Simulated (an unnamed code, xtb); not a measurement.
One start relaxed at several levels (xtb for GFN2-xTB, else the unnamed code in def2-TZVP with def2 ECPs; no orbitals frozen; the unnamed code runs restricted): ZrH4, start shape: square pyramidal with the centre at the apex.

```xyz
5

Zr     0.2238     0.4744     0.4993
H     -0.1584     1.3095    -1.4356
H     -1.8993     0.2159     0.3836
H      0.0465    -1.5467     1.1860
H      1.7874    -0.4530    -0.6332
```
Charge 0, spin multiplicity 1.

Saddle points are followed down their imaginary modes. Bonds are judged by distance (1.2 times the sum of covalent radii, 1.32 for bridging hydrogen, 1.5 where pieces are held stiffly; atoms across a flat four-ring of two O, N, S or halogen bridges, and doubly bridged s-block atoms, are not joined).

```
level            first stationary point  lowering from it (kcal/mol)                                           final structure  point group  Zr–H bonds (Å)  lowest mode (cm⁻¹)  rough cost (core-s, shared machine)
--------  -----------------------------  ---------------------------  --------------------------------------------------------  -----------  --------------  ------------------  -----------------------------------
GFN2-xTB  first-order saddle, 462i cm⁻¹                         31.2                                   same bonds, tetrahedral           Td           1.918                 576                                    -
HF                              minimum                          0.0  same bonds, square pyramidal with the centre at the apex          C4v           1.850                 204                                    7
MP2                             minimum                          0.0  same bonds, square pyramidal with the centre at the apex          C4v           1.815                 367                                   10
CCSD(T)                         minimum                          0.0  same bonds, square pyramidal with the centre at the apex          C4v             ___                 ___                                   70
```

At GFN2-xTB the pyramid first flattens: its saddle point is square planar, and the lowering is counted from there.

Estimate the withheld CCSD(T) entries.


- CCSD(T), Zr–H bonds (Å): 1.829
- CCSD(T), lowest mode (cm⁻¹): 393

HF: Another start of this set ends 40.1 kcal/mol lower at this level (tetrahedral; that end against this one: sorted bond angles differing by up to 29°; Td).
MP2: Another start of this set ends 30.9 kcal/mol lower at this level (tetrahedral; that end against this one: sorted bond angles differing by up to 32°; Td).
CCSD(T): Another start of this set ends 31.0 kcal/mol lower at this level (tetrahedral; that end against this one: sorted bond angles differing by up to 32°; Td).
CCSD(T): Frozen orbitals beyond the core potentials: 0.
